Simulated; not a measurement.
Species: U2+. Configuration: [Rn] 5f4 (the NIST ground configuration). Calculated with a radial shooting solver on a logarithmic mesh with Libxc functionals: scalar-relativistic Kohn-Sham, PW91, spin-polarised, spherical densities, point nucleus; open shells are filled with parallel spins first (spin-orbit coupling, left out, can overturn this in heavy ions).

Radial electron density D(r) = 4 pi r^2 rho(r):

r (bohr),D(r) (e/bohr),spin D(r)
0.002257,58.75,-0.000115
0.002648,69.15,-0.000134
0.003108,80.36,-0.000152
0.003647,92.02,-0.000171
0.004246,103.0,-0.000187
0.004983,113.8,-0.000202
0.005847,122.9,-0.000214
0.006807,129.2,-0.000223
0.007988,132.6,-0.000234
0.009374,132.4,-0.000253
0.011,128.9,-0.000293
0.01281,123.7,-0.000366
0.01503,118.5,-0.000504
0.01764,116.6,-0.000727
0.02053,120.5,-0.00104
0.02409,131.8,-0.00147
0.02827,148.9,-0.00201
0.03318,167.0,-0.00262
0.03863,178.7,-0.00320
0.04533,179.6,-0.00365
0.0532,168.3,-0.00342
0.06193,152.8,-0.00119
0.07267,143.1,0.00676
0.08528,148.2,0.0274
0.1001,164.0,0.0717
0.1165,173.9,0.147
0.1367,164.3,0.266
0.1604,136.5,0.417
0.1868,112.0,0.559
0.2192,107.0,0.651
0.2572,119.0,0.625
0.3019,124.7,0.456
0.3514,109.2,0.214
0.4124,78.60,0.0102
0.4839,53.09,0.0399
0.5634,42.31,0.408
0.6611,39.02,1.14
0.7759,34.45,2.00
0.9105,26.50,2.69
1.06,19.13,2.97
1.244,14.02,2.85
1.46,10.97,2.39
1.699,8.518,1.81
1.994,5.809,1.21
2.34,3.340,0.723
2.746,1.584,0.390
3.197,0.6505,0.196
3.752,0.2149,0.0859
4.403,0.06121,0.0342
5.125,0.01640,0.0123
6.015,0.003428,0.00305
7.058,0.0005566,0.000535

D(r) has 4 maxima, at r = 0.00858, 0.0422, 0.118, 0.292 bohr, and minima at 0.0172, 0.0750, 0.209 bohr, inside which lie 1.83, 10.88, 30.13 electrons.

The run behind this needed 0.39 s of wall time on one thread of Arm Neoverse V2. The host was shared with other jobs.
